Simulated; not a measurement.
The numbers below are computed, except where a source is named.
All-electron atom: In I in [Kr] 4d10 5s2 5p0.75 5d0.25 (fractional occupations, a model configuration). Level of theory: scalar-relativistic Kohn-Sham, exchange-only LDA, spin-polarised, spherical densities, finite nucleus; open shells are filled with parallel spins first (spin-orbit coupling, left out, can overturn this in heavy ions); Fermi nuclear charge, rms radius 4.6156 fm (a radial shooting solver on a logarithmic mesh with Libxc functionals).

Local quantities along the radius. ELF = 1/(1 + alpha^2) is the electron localisation function; alpha = (tau - tau_W)/tau_unif compares the Pauli kinetic energy density with that of the uniform gas (summed over spins). tau is taken from the large components.

```
   r/bohr * ELF (the largest magnitude, 0.999, reaches the edge; | marks zero)
 0.001226 |                                                      *
 0.001473 |                                                      *
 0.001757 |                                                      *
 0.002095 |                                                      *
 0.002498 |                                                      *
 0.003003 |                                                      *
 0.003581 |                                                      *
  0.00427 |                                                      *
 0.005132 |                                                      *
  0.00612 |                                                      *
 0.007298 |                                                      *
 0.008702 |                                                      *
  0.01046 |                                                      *
  0.01247 |                                                      *
  0.01487 |                                                     *
  0.01788 |                                                    *
  0.02132 |                                                 *
  0.02542 |                                           *
  0.03031 |                                *
  0.03644 |                     *
  0.04345 |                *
  0.05181 |                   *
  0.06227 |                           *
  0.07426 |                                    *
  0.08855 |                                        *
   0.1056 |                                       *
   0.1269 |                               *
   0.1513 |                    *
   0.1805 |                *
   0.2169 |                         *
   0.2587 |                                    *
   0.3084 |                                         *
   0.3678 |                                      *
   0.4421 |                       *
   0.5272 |          *
   0.6286 |                *
   0.7556 |                                   *
    0.901 |                                         *
    1.074 |                                      *
    1.281 |                              *
     1.54 |                    *
    1.836 |              *
     2.19 |              *
    2.632 |                    *
    3.139 |                          *
    3.743 |                           *
    4.463 |                    *
    5.364 |          *
    6.397 |   *
    7.628 |*
    9.169 *
    10.93 *
    13.04 *
    15.55 *
    18.69 |*
    22.28 |*
    26.57 |*
    31.94 |*
    38.08 *
    45.41 *
    54.15 *
```

On this mesh the ELF has minima near r = 0.043, 0.18, 0.53, 1.8 bohr, which separate the shells, and maxima near 0.089 (0.75), 0.31 (0.77), 0.90 (0.76), 3.7 (0.50).

The run behind this took 0.34 s of wall time on one thread (processor not recorded).
